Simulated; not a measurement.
Results of a calculation; reference values are marked as such.
All-electron atom: At I in [Hg] 6p4 7p1 (not the ground configuration). Level of theory: scalar-relativistic Kohn-Sham, BLYP, spin-polarised, spherical densities, finite nucleus; open shells are filled with parallel spins first (spin-orbit coupling, left out, can overturn this in heavy ions); Fermi nuclear charge, rms radius 5.5391 fm (a radial shooting solver on a logarithmic mesh with Libxc functionals).

Normalised radial functions P(r) = r R(r), r in bohr:

```
   r/bohr * 6p down (the largest magnitude, 0.685, reaches the edge; | marks zero)
 0.003848                             *
 0.005428                             |*
 0.007595                             |*
  0.01071                             | *
  0.01499                             |  *
  0.02115                             |   *
  0.02959                             |   *
  0.04174                             |   *
  0.05841                             |*
   0.0824                          *  |
   0.1153                       *     |
   0.1626                          *  |
   0.2276                             |    *
    0.321                             |        *
   0.4528                            *|
   0.6337                *            |
   0.8939                    *        |
    1.251                             |         *
    1.764                             |                         *
    2.469                             |                          *
    3.483                             |                *
    4.873                             |      *
    6.874                             |*
    9.619                             *
    13.57                             *
    18.99                             *
    26.78                             *
```

6p down: eigenvalue -10.072 eV, 4 radial nodes at r = 0.0660, 0.189, 0.444, 1.07 bohr, <r> = 2.52 bohr, 90 % of the charge inside 3.74 bohr.

The run behind this took 0.47 s of wall time on one thread of Arm Neoverse N1. The host was shared, so the time is rough.
